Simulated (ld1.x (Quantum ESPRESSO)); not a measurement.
## Scattering properties, TM potential for Ni (Z = 28)

```
Element                 : nickel (Ni)
Generator               : ld1.x (Quantum ESPRESSO) 7.5
Type                    : norm-conserving Troullier–Martins (Kleinman–Bylander form)
Functional              : PBEsol
Relativity              : scalar-relativistic
Frozen core             : [Ne]
Valence charge          : 18
Reference configuration : 3s2 3p6 3d8 4s2 4p0
Partial waves           : 3s (bound): rc 1.15 bohr; 3p (bound): rc 1.20 bohr; 3d (bound): rc 1.40 bohr
Local potential         : all-electron potential smoothed inside 1.05 bohr (lloc = -1)
Core correction         : a·sin(br)/r model core inside 0.60 bohr
```

Occupied shells without a wave of their own: 4s. They enter only through the test configuration that unscreens the potential, and ld1.x also counts them in the model core charge.

The phase is arctan(r·u′/u) with u = r·R(r), unwrapped; energies in Ry, scanned from -10 to 5 Ry. A pole is an energy at which the radial function vanishes at the test radius. The pseudo phase is shifted by a multiple of π to meet the all-electron one at the reference energy, and phase errors are pseudo minus all-electron; the curves can meet again beyond the range given. Levels narrower than the energy grid can be missing from the lists of poles.

| channel | radius (bohr) | reference energy (Ry) | poles, all-electron | poles, pseudo | unbroken range about the reference energy with phases within 0.05 rad | phase error 1 Ry above the reference energy (rad) |
| --- | --- | --- | --- | --- | --- | --- |
| s | 1.55 | -8.14 | -7.82 | -7.82 | below 0.4 | -0.000 |
| p | 1.55 | -5.24 | -4.75 | -4.75 | below 3.0 | -0.000 |
| d | 1.55 | -0.65 | 0.27 | 0.28 | below 3.7 | +0.004 |

ld1.x takes every shell without a wave as core, so the model core holds the 4s electrons as well and exchange and correlation see them twice. This cancels in the reference configuration, but the file is broken for other ones, and its errors say nothing about a proper core correction.

Phases in the s channel:

```csv
E (Ry),all-electron,pseudo
-10.00,1.276,1.275
-9.76,1.257,1.257
-9.52,1.232,1.232
-9.28,1.194,1.194
-9.04,1.131,1.130
-8.80,0.999,0.998
-8.56,0.578,0.577
-8.32,-0.808,-0.808
-8.08,-1.398,-1.398
-7.84,-1.561,-1.561
-7.60,-1.635,-1.635
-7.36,-1.678,-1.678
-7.12,-1.706,-1.707
-6.88,-1.728,-1.728
-6.64,-1.745,-1.745
-6.40,-1.759,-1.759
-6.16,-1.771,-1.772
-5.92,-1.783,-1.783
-5.68,-1.793,-1.794
-5.44,-1.803,-1.804
-5.20,-1.813,-1.814
-4.96,-1.823,-1.824
-4.72,-1.832,-1.833
-4.48,-1.842,-1.843
-4.24,-1.852,-1.854
-4.00,-1.863,-1.864
-3.76,-1.873,-1.875
-3.52,-1.885,-1.887
-3.28,-1.897,-1.900
-3.04,-1.910,-1.913
-2.80,-1.924,-1.927
-2.56,-1.939,-1.943
-2.32,-1.955,-1.960
-2.08,-1.972,-1.978
-1.84,-1.992,-1.999
-1.60,-2.013,-2.022
-1.36,-2.037,-2.047
-1.12,-2.063,-2.076
-0.88,-2.094,-2.108
-0.64,-2.128,-2.146
-0.40,-2.167,-2.189
-0.16,-2.212,-2.240
0.08,-2.265,-2.300
0.32,-2.327,-2.371
0.56,-2.400,-2.456
0.80,-2.487,-2.558
1.04,-2.590,-2.681
1.28,-2.712,-2.825
1.52,-2.855,-2.992
1.76,-3.015,-3.174
2.00,-3.189,-3.361
2.24,-3.365,-3.542
2.48,-3.535,-3.705
2.72,-3.690,-3.847
2.96,-3.825,-3.967
3.20,-3.941,-4.068
3.44,-4.038,-4.151
3.68,-4.120,-4.221
3.92,-4.189,-4.279
4.16,-4.248,-4.329
4.40,-4.298,-4.372
4.64,-4.340,-4.409
4.88,-4.378,-4.442
```

Run time: the calculation behind this needed 1.8 s on one thread (processor not recorded).
